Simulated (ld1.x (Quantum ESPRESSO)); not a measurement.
**Logarithmic derivatives: Cm (Z = 96), PAW**

- Element: curium
- Generator: ld1.x (Quantum ESPRESSO) 7.5
- Type: PAW
- Functional: PBE
- Relativity: scalar-relativistic
- Frozen core: [Xe] 4f14 5d10 5f7
- Valence charge: 11
- Reference configuration: 6s2 6p6 6d1 7s1.5 7p0.5
- Partial waves: 6s (bound): rcut 1.80, rcutus 2.10 bohr; 7s (bound): rcut 1.80, rcutus 2.10 bohr; 6p (bound): rcut 3.00, rcutus 3.25 bohr; 7p (bound): rcut 3.00, rcutus 3.25 bohr; 6d (bound): rcut 3.05, rcutus 3.60 bohr; 6d channel at 2.25 Ry: rcut 3.05, rcutus 3.60 bohr
- Local potential: all-electron potential smoothed inside 3.05 bohr (lloc = -2)
- Core correction: a·sin(br)/r model core inside 1.95 bohr
- Augmentation charge: BESSEL, radius 1.55 bohr

The phase is arctan(r·u′/u) with u = r·R(r), unwrapped; energies in Ry, scanned from -6 to 5 Ry. A pole is an energy at which the radial function vanishes at the test radius. The pseudo phase is shifted by a multiple of π to meet the all-electron one at the reference energy, and phase errors are pseudo minus all-electron; the curves can meet again beyond the range given. Levels narrower than the energy grid can be missing from the lists of poles.

```json
{"channel": "s", "radius (bohr)": "3.92", "reference energy (Ry)": "-0.37", "poles, all-electron": "-4.17, 0.38, 4.42", "poles, pseudo": "-4.17, 0.37, 4.35", "unbroken range about the reference energy with phases within 0.05 rad": "the whole range", "phase error 1 Ry above the reference energy (rad)": "-0.000"}
{"channel": "p", "radius (bohr)": "3.92", "reference energy (Ry)": "-0.11", "poles, all-electron": "-1.95, 1.41", "poles, pseudo": "-1.95, 1.38", "unbroken range about the reference energy with phases within 0.05 rad": "below 2.6", "phase error 1 Ry above the reference energy (rad)": "-0.003"}
{"channel": "d", "radius (bohr)": "3.92", "reference energy (Ry)": "-0.19", "poles, all-electron": "0.10, 3.09", "poles, pseudo": "0.11, 3.14", "unbroken range about the reference energy with phases within 0.05 rad": "below 1.0", "phase error 1 Ry above the reference energy (rad)": "+0.029"}
```

Phases in the s channel:

```csv
E (Ry),all-electron,pseudo
-6.00,1.461,1.461
-5.74,1.458,1.458
-5.48,1.456,1.456
-5.22,1.452,1.452
-4.96,1.449,1.449
-4.70,1.445,1.445
-4.44,1.440,1.440
-4.18,-1.378,-1.358
-3.92,-1.709,-1.709
-3.66,-1.716,-1.716
-3.40,-1.723,-1.723
-3.14,-1.731,-1.731
-2.88,-1.740,-1.740
-2.62,-1.751,-1.751
-2.36,-1.764,-1.764
-2.10,-1.781,-1.781
-1.84,-1.803,-1.803
-1.58,-1.835,-1.835
-1.32,-1.882,-1.882
-1.06,-1.966,-1.966
-0.80,-2.159,-2.159
-0.54,-2.866,-2.866
-0.28,-4.162,-4.162
-0.02,-4.535,-4.535
0.24,-4.669,-4.669
0.50,-4.745,-4.745
0.76,-4.803,-4.803
1.02,-4.859,-4.860
1.28,-4.927,-4.928
1.54,-5.030,-5.032
1.80,-5.237,-5.245
2.06,-5.850,-5.883
2.32,-6.991,-7.023
2.58,-7.448,-7.461
2.84,-7.613,-7.621
3.10,-7.696,-7.702
3.36,-7.747,-7.752
3.62,-7.783,-7.788
3.88,-7.810,-7.815
4.14,-7.833,-7.838
4.40,-7.852,-7.858
4.66,-7.870,-7.877
4.92,-7.888,-7.896
```

Timing: the calculation behind this needed 2.4 s of wall time on one thread (processor not recorded).
